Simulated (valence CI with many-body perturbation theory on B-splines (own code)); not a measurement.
Hs25+: electric-dipole lines

Calculated by relativistic CI+MBPT: five valence electrons over a frozen Dirac-Fock core [Xe] 4f14 5d10, radial functions for each j: 7 s, 7 p, 7 d, 7 f, 4 g, 2 h, with the one-electron correlation potential Σ1 (screened to all orders), the two-electron term Σ2, the three-electron term Σ3, Breit, model QED; selected single and double excitations, second order for the rest, scaled by the run's own slope (own B-spline code, finite nucleus).

No measured spectrum was set against this ion. As an estimate, terms of the open shell hold to a few per cent of their energy, and close levels can change places; configurations with another count of f electrons can be misplaced by thousands of cm⁻¹. Among the levels kept, up to 1100 cm⁻¹ of a level comes from second order outside the variational space, and about a tenth of that is noise between levels of different J, which matters for small intervals. The start configuration was taken from a lighter ion of the sequence.

Lines 1 to 50 of 528 in falling wavelength, among levels below 224880 cm⁻¹, chosen from the strongest by gf and those to the six lowest levels. Wavelengths and rates use the calculated energies, so an error of 2000 cm⁻¹ moves a line at 1243 nm by 25 % and its rate by three times that or more. Electric multipoles are in the length gauge, E1 and E2 with the static RPA response of the core. Weak lines are less certain than strong ones. Lines between different terms over intervals too small for the method are left out, as are lines whose strength nearly cancels. Where a level lies close to another of its J and parity, the split of strength between their lines is uncertain. The highest levels of a list are the least certain.

Levels are named by their leading jj configuration (3d3/2^4 stands for four electrons in 3d with j = 3/2), which in mixed levels can hold well under half, so a name can repeat and another be missing. Letters in brackets count levels of one name in rising energy.

```
λ vac (nm)                            Upper                            Lower   A (s⁻¹)  S (a.u.) with core polarisation  S without
      1243   (5f5/2^2 5f7/2 6s^2) J=9/2 [a]               (5f5/2^4 6s) J=9/2  2.69e+01                         2.55e-04   3.76e-04
     629.7     (5f5/2^3 5f7/2 6s) J=7/2 [b]   (5f5/2^2 5f7/2 6s^2) J=5/2 [b]  8.69e+02                         8.56e-04   1.26e-03
     622.0  (5f5/2^2 5f7/2^2 6s) J=13/2 [a]  (5f5/2 5f7/2^2 6s^2) J=11/2 [a]  6.84e+02                         1.14e-03   1.67e-03
     571.2   (5f5/2^2 5f7/2^2 6s) J=9/2 [e]   (5f5/2 5f7/2^2 6s^2) J=7/2 [b]  1.36e+03                         1.25e-03   1.85e-03
     564.6  (5f5/2^2 5f7/2^2 6s) J=19/2 [a]      (5f5/2 5f7/2^2 6s^2) J=17/2  4.34e+02                         7.70e-04   1.13e-03
     560.9   (5f5/2^2 5f7/2 6s^2) J=7/2 [a]               (5f5/2^4 6s) J=9/2  5.85e+02                         4.08e-04   5.96e-04
     508.9   (5f5/2^2 5f7/2 6s^2) J=3/2 [b]               (5f5/2^4 6s) J=5/2  2.50e+03                         6.50e-04   9.55e-04
     466.4           (5f5/2^4 5f7/2) J=15/2  (5f5/2^2 5f7/2^2 6s) J=13/2 [b]  7.75e+02                         6.21e-04   9.05e-04
     433.8               (5f5/2^4 6s) J=3/2             (5f5/2^3 6s^2) J=5/2  2.79e+03                         4.50e-04   6.54e-04
     425.1     (5f5/2^3 5f7/2 6s) J=7/2 [a]   (5f5/2^2 5f7/2 6s^2) J=7/2 [a]  2.06e+03                         6.24e-04   9.16e-04
     413.2   (5f5/2^2 5f7/2^2 6s) J=9/2 [b]   (5f5/2 5f7/2^2 6s^2) J=9/2 [b]  1.76e+03                         6.12e-04   8.99e-04
     408.8    (5f5/2 5f7/2^3 6s) J=15/2 [a]            (5f7/2^3 6s^2) J=15/2  1.24e+03                         6.70e-04   9.81e-04
     382.9      (5f5/2^3 5f7/2^2) J=9/2 [a]   (5f5/2^2 5f7/2^2 6s) J=7/2 [e]  1.75e+03                         4.86e-04   7.08e-04
     373.9   (5f5/2^2 5f7/2^2 6s) J=5/2 [j]             (5f7/2^3 6s^2) J=5/2  3.11e+03                         4.81e-04   7.03e-04
     367.0               (5f5/2^4 6s) J=5/2             (5f5/2^3 6s^2) J=5/2  7.23e+02                         1.06e-04   1.58e-04
     352.5  (5f5/2^2 5f7/2^2 6s) J=17/2 [c]      (5f5/2 5f7/2^2 6s^2) J=17/2  1.48e+03                         5.78e-04   8.44e-04
     346.6      (5f5/2^3 5f7/2^2) J=9/2 [a]   (5f5/2^2 5f7/2^2 6s) J=9/2 [e]  3.33e+03                         6.85e-04   9.95e-04
     338.9     (5f5/2^3 5f7/2 6s) J=9/2 [c]   (5f5/2^2 5f7/2 6s^2) J=9/2 [b]  5.59e+03                         1.07e-03   1.58e-03
     336.8        (5f5/2^3 5f7/2 6s) J=17/2      (5f5/2^2 5f7/2 6s^2) J=15/2  1.36e+03                         4.62e-04   6.80e-04
     333.5    (5f5/2^3 5f7/2 6s) J=11/2 [c]  (5f5/2^2 5f7/2 6s^2) J=11/2 [b]  6.76e+03                         1.48e-03   2.18e-03
     333.4           (5f5/2^4 5f7/2) J=15/2  (5f5/2^2 5f7/2^2 6s) J=17/2 [a]  1.49e+03                         4.35e-04   6.32e-04
     332.9   (5f5/2^2 5f7/2^2 6s) J=5/2 [h]   (5f5/2 5f7/2^2 6s^2) J=7/2 [c]  4.17e+03                         4.55e-04   6.68e-04
     331.7   (5f5/2^2 5f7/2 6s^2) J=7/2 [a]               (5f5/2^4 6s) J=7/2  8.32e+02                         1.20e-04   1.77e-04
     329.6  (5f5/2^2 5f7/2^2 6s) J=17/2 [e]            (5f7/2^3 6s^2) J=15/2  1.93e+03                         6.14e-04   8.97e-04
     321.7      (5f5/2^3 5f7/2^2) J=7/2 [a]   (5f5/2^2 5f7/2^2 6s) J=7/2 [f]  2.98e+03                         3.91e-04   5.69e-04
     317.3    (5f5/2 5f7/2^3 6s) J=13/2 [c]            (5f7/2^3 6s^2) J=11/2  2.69e+03                         5.95e-04   8.73e-04
     316.0       (5f5/2^4 5f7/2) J=11/2 [a]    (5f5/2^3 5f7/2 6s) J=13/2 [c]  2.56e+03                         4.79e-04   6.93e-04
     304.8     (5f5/2^3 5f7/2^2) J=15/2 [b]  (5f5/2^2 5f7/2^2 6s) J=15/2 [e]  1.70e+03                         3.80e-04   5.57e-04
     298.8      (5f5/2^3 5f7/2^2) J=7/2 [b]   (5f5/2^2 5f7/2^2 6s) J=9/2 [g]  3.76e+03                         3.96e-04   5.71e-04
     295.5    (5f5/2 5f7/2^3 6s) J=11/2 [a]             (5f7/2^3 6s^2) J=9/2  2.72e+03                         4.15e-04   6.14e-04
     291.5   (5f5/2^2 5f7/2^2 6s) J=7/2 [j]   (5f5/2 5f7/2^2 6s^2) J=7/2 [c]  9.68e+03                         9.47e-04   1.38e-03
     289.4           (5f5/2^4 5f7/2) J=15/2  (5f5/2^2 5f7/2^2 6s) J=15/2 [a]  2.34e+03                         4.49e-04   6.48e-04
     281.8    (5f5/2^3 5f7/2 6s) J=15/2 [b]      (5f5/2^2 5f7/2 6s^2) J=15/2  5.30e+03                         9.37e-04   1.37e-03
     274.6     (5f5/2^3 5f7/2^2) J=15/2 [a]  (5f5/2^2 5f7/2^2 6s) J=15/2 [d]  2.51e+03                         4.10e-04   5.96e-04
     273.8       (5f5/2^4 5f7/2) J=11/2 [b]     (5f5/2^3 5f7/2 6s) J=9/2 [f]  6.69e+03                         8.13e-04   1.19e-03
     271.7     (5f5/2^3 5f7/2 6s) J=9/2 [d]  (5f5/2^2 5f7/2 6s^2) J=11/2 [b]  9.80e+03                         9.70e-04   1.43e-03
     268.8  (5f5/2^2 5f7/2^2 6s) J=11/2 [k]             (5f7/2^3 6s^2) J=9/2  3.72e+03                         4.28e-04   6.28e-04
     268.2          (5f5/2^3 5f7/2^2) J=3/2   (5f5/2^2 5f7/2^2 6s) J=5/2 [d]  8.86e+03                         3.38e-04   4.88e-04
     267.3      (5f5/2^3 5f7/2^2) J=7/2 [a]   (5f5/2^2 5f7/2^2 6s) J=5/2 [e]  8.62e+03                         6.50e-04   9.49e-04
     264.5               (5f5/2^4 6s) J=3/2             (5f5/2^3 6s^2) J=3/2  1.13e+04                         4.14e-04   6.11e-04
     260.9  (5f5/2^2 5f7/2^2 6s) J=11/2 [c]   (5f5/2 5f7/2^2 6s^2) J=9/2 [a]  3.37e+03                         3.54e-04   5.25e-04
     256.9        (5f5/2^4 5f7/2) J=5/2 [b]     (5f5/2^3 5f7/2 6s) J=7/2 [f]  1.14e+04                         5.75e-04   8.31e-04
     254.1      (5f5/2^3 5f7/2^2) J=9/2 [c]   (5f5/2^2 5f7/2^2 6s) J=9/2 [g]  4.22e+03                         3.41e-04   4.97e-04
     252.0        (5f5/2^4 5f7/2) J=3/2 [b]     (5f5/2^3 5f7/2 6s) J=5/2 [f]  1.27e+04                         4.01e-04   5.81e-04
     245.7        (5f5/2^4 5f7/2) J=7/2 [b]     (5f5/2^3 5f7/2 6s) J=9/2 [e]  4.83e+03                         2.83e-04   4.12e-04
     244.6        (5f5/2^4 5f7/2) J=3/2 [b]   (5f5/2^2 5f7/2^2 6s) J=3/2 [c]  2.62e+04                         7.58e-04   1.10e-03
     241.2  (5f5/2^2 5f7/2^2 6s) J=11/2 [f]  (5f5/2 5f7/2^2 6s^2) J=13/2 [b]  5.23e+03                         4.35e-04   6.43e-04
     238.1               (5f5/2^4 6s) J=5/2             (5f5/2^3 6s^2) J=3/2  2.55e+04                         1.02e-03   1.50e-03
     235.3   (5f5/2^2 5f7/2^2 6s) J=7/2 [d]   (5f5/2 5f7/2^2 6s^2) J=9/2 [b]  8.71e+03                         4.48e-04   6.50e-04
     234.5   (5f5/2^2 5f7/2 6s^2) J=9/2 [b]               (5f5/2^4 6s) J=9/2  8.26e+02                         5.26e-05   7.85e-05
```

Cost: the calculation behind this took 29 min (wall time) on one thread of Intel Xeon at 2.3 GHz. The host was shared, so the time is rough.
